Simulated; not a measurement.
Cost and result for the atomization energy of CH9GeNSi, SMILES `N[SiH2][CH2][GeH3]` (13 atoms, 12 bonds).

```xyz
13

N     0.902   -0.916   -1.626
Si    0.613    0.675   -1.046
C    -0.738    0.845    0.238
Ge   -0.581   -0.451    1.696
H     1.415   -1.587   -1.079
H     0.262   -1.369   -2.257
H     1.882    1.148   -0.429
H     0.267    1.518   -2.223
H    -1.723    0.719   -0.221
H    -0.704    1.853    0.664
H     0.880   -0.532    2.180
H    -1.469   -0.053    2.890
H    -1.007   -1.849    1.213
```

Charge 0, multiplicity 1. Correlated methods include outer-core shells of Ge, which these sets cover unevenly. Scalar relativity is left out up to krypton. The structure was optimised at the PBE0-D4/def2-TZVP level. It is one conformer, not always the lowest. Program: an electronic-structure code. All runs use 4 threads of an Arm Neoverse V2 on a shared host. Times are those of one run each, without the atoms' runs, and a repeat can differ threefold. Electronic energies, without spin–orbit coupling; frozen cores. CCSD(T)/CBS adds CCSD(T) − MP2 in def2-TZVPP to the MP2 limit, and its time is that of the two runs behind it. T1 = 0.011. With those shells the extrapolation isn't a true limit. B3LYP takes the VWN-RPA correlation (the form of Gaussian; ORCA's B3LYP/G).

CCSD(T)/CBS is a level of theory with its own doubt, some kJ/mol a heavy atom from the limit and from the frozen cores, so smaller differences don't rank the functionals.

```csv
level,functions,wall time,atomization (kcal/mol),difference from CCSD(T)/CBS,per bond
PBE-D4/def2-TZVPP (with forces),278,2.6 s,1003.4,-4.1,-0.3
PBE0-D4/def2-TZVPP,278,3.4 s,996.1,-11.4,-0.9
r2SCAN-D4/def2-TZVPP (with forces),278,5.5 s,1001.6,-5.9,-0.5
B3LYP-D4/def2-TZVPP (with forces),278,5.5 s,1003.6,-3.9,-0.3
B2PLYP/def2-TZVPP,278,6 s,991.4,-16.1,-1.3
ωB97X-V/def2-TZVPP,278,8.5 s,1010.6,3.1,0.3
ωB97M-V/def2-TZVPP (with forces),278,13 s,1004.7,-2.8,-0.2
MP2/def2-QZVPP,543,34 s,995.4,-12.1,-1.0
CCSD(T)/def2-TZVPP,278,3.9 min,983.3,-24.2,-2.0
CCSD(T)/CBS(def2),–,4.5 min,1007.5,0.0,0.0
```

In def2-TZVPP, CCSD(T) changes the Hartree–Fock value by +246.6 kcal/mol (the triples alone add +10.8 kcal/mol) and MP2 changes it by +244.3 kcal/mol; breaking electron pairs costs correlation energy, which Hartree–Fock lacks. The D4 term adds +10.5 kcal/mol with B3LYP and +5.6 kcal/mol with PBE0; it sums over pairs of atoms, weighted by their polarisabilities, and B3LYP, whose exchange is more repulsive, gets the larger term. From PBE to PBE0 (25 % exact exchange), in def2-TZVPP and without D4, the atomization energy moves by −6.3 kcal/mol: exact exchange takes away binding that semilocal exchange gives to molecules.

For some Ge, Se and Sn compounds the MP2-based and the directly extrapolated limit differ by 10 to 25 kJ/mol.
